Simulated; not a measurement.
Results of a calculation; reference values are marked as such.
Pm+, configuration [Xe] 4f5 6s1. Level of theory: scalar-relativistic Kohn-Sham, AM05, spin-polarised, spherical densities, finite nucleus; open shells are filled with parallel spins first (spin-orbit coupling, left out, can overturn this in heavy ions); Fermi nuclear charge, rms radius 4.962 fm (a radial shooting solver on a logarithmic mesh with Libxc functionals).

Normalised radial functions P(r) = r R(r), r in bohr:

r	5p up	6s up
0.002804	0.0047	0.0290
0.004425	0.0103	0.0389
0.006981	0.0222	0.0483
0.01101	0.0457	0.0521
0.01752	0.0892	0.0403
0.02764	0.1521	0.0030
0.04361	0.2071	-0.0542
0.0688	0.1694	-0.0826
0.1094	-0.0540	-0.0072
0.1726	-0.2963	0.1136
0.2724	-0.0986	0.0368
0.4297	0.4115	-0.1696
0.678	0.1855	-0.0073
1.078	-0.6699	0.2842
1.701	-0.8411	0.0113
2.684	-0.3718	-0.4918
4.235	-0.0616	-0.5327
6.736	-0.0024	-0.1833
10.63	0.0000	-0.0168

5p up: eigenvalue -29.341 eV, 3 radial nodes at r = 0.100, 0.297, 0.752 bohr, <r> = 1.68 bohr, 90 % of the charge inside 2.47 bohr. 6s up: eigenvalue -8.706 eV, 5 radial nodes at r = 0.0284, 0.112, 0.293, 0.684, 1.72 bohr, <r> = 3.90 bohr, 90 % of the charge inside 5.61 bohr.

Run time: the calculation behind this needed 0.29 s of wall time on one thread (processor not recorded).
